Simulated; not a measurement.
PBE against PBE0 for [F3Ge]+. Each level is taken at its own relaxed geometries (where no basis is named, def2-TZVP; DFT functionals carry a dispersion term only where D3 is named).

The structure compared is the lowest at PBE0 among those that both levels reach and that pass the checks made (modes over 15 cm⁻¹, clear bonding, no singlet with degenerate open orbitals and, where defined, T1 under 0.022 for singlets or 0.03 for open shells and <S²> within 0.1 of the pure value). Its geometry at PBE:

```xyz
4

F     -1.0979    -1.2631     0.0223
Ge     0.0000     0.0000     0.0000
F      1.6429    -0.3195    -0.0201
F     -0.5450     1.5826    -0.0022
```
Charge +1, spin multiplicity 1.

| quantity | PBE | r2SCAN | B3LYP (VWN5) | PBE0 |
|---|---|---|---|---|
| triplet above singlet (kcal/mol) | 78.8 | 81.5 | 84.0 | ? |
| mean F–Ge bond of the singlet (Å) | 1.674 | 1.652 | 1.659 | ? |
| highest mode of the singlet (cm⁻¹) | 845 | 895 | 880 | ? |
| harmonic zero-point energy of the singlet (kcal/mol) | 4.32 | 4.57 | 4.51 | ? |

**Question.** Estimate the withheld PBE0 values from the levels shown.

**Answer.** 
- triplet above singlet (kcal/mol), PBE0: 87.4
- mean F–Ge bond of the singlet (Å), PBE0: 1.649
- highest mode of the singlet (cm⁻¹), PBE0: 903
- harmonic zero-point energy of the singlet (kcal/mol), PBE0: 4.63

PBE − PBE0: triplet above singlet (kcal/mol) -8.5; mean F–Ge bond of the singlet (Å) +0.025; highest mode of the singlet (cm⁻¹) -58; harmonic zero-point energy of the singlet (kcal/mol) -0.31.

Energy differences are electronic, without zero-point terms. Open shells are unrestricted. Singlets are unrestricted at PBE, r2SCAN, B3LYP (VWN5), PBE0. Only some starts were tried; other isomers or loose complexes may lie lower. Modes are matched by rank, not by symmetry. The multiplicity alone is fixed; the levels may sit in different spatial states. 

PBE0 is itself an approximate functional, so these are differences between two approximations. Differences are taken before rounding.
Like structures have the same bonds, angles within 12° and torsions within 30°; open shells and d-metal species must also agree within 0.045 Å and 12 % in the top mode, and such a diatomic may not be both longer by over 0.015 Å and stiffer by over 3 % at one level, to screen out the grossest mismatches of electronic state.
Bonds are judged by distance (1.2 times the sum of covalent radii, 1.32 for bridging hydrogen, 1.5 where pieces are held stiffly; atoms across a flat four-ring of two O, N, S or halogen bridges, and doubly bridged s-block atoms, are not joined).
